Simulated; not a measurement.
Np IV, configuration [Rn] 5f4. Method: scalar-relativistic Kohn-Sham, PBEsol, spin-polarised, spherical densities, finite nucleus; open shells are filled with parallel spins first (spin-orbit coupling, left out, can overturn this in heavy ions); Fermi nuclear charge, rms radius 5.7436 fm; computed with a radial shooting solver on a logarithmic mesh with Libxc functionals.

Unscreened Slater integrals over Kohn-Sham orbitals (eV). They are taken over the spin-up orbitals.

integral    value
F0(5f,5f)  18.537
F2(5f,5f)  9.1790
F4(5f,5f)  5.9589
F6(5f,5f)  4.3594
F0(5f,6p)  15.554
F2(5f,6p)  7.1850
G2(5f,6p)  5.0646
G4(5f,6p)  3.7043
F0(5f,6s)  17.623
G3(5f,6s)  5.8558
F0(5f,5d)  21.996
F2(5f,5d)  10.212
F4(5f,5d)  6.5044
G1(5f,5d)  11.928
G3(5f,5d)  7.3467
G5(5f,5d)  5.2328
F0(6p,6p)  14.094
F2(6p,6p)  7.7422
F0(6p,6s)  15.320
G1(6p,6s)  9.5965
F0(6p,5d)  17.145
F2(6p,5d)  5.7683
G1(6p,5d)  1.7166
G3(6p,5d)  1.6393
F0(6s,6s)  17.120
F0(6s,5d)  20.125
G2(6s,5d)  3.5207
F0(5d,5d)  28.340
F2(5d,5d)  15.022
F4(5d,5d)  10.232

Derived for the open shells (J is the average intra-shell exchange parameter used in DFT+U). 5f: F4/F2 = 0.649, F6/F2 = 0.475, J = (286 F2 + 195 F4 + 250 F6)/6435 = 0.7579 eV.

Run time: the calculation behind this took 0.34 s on one thread (processor not recorded).
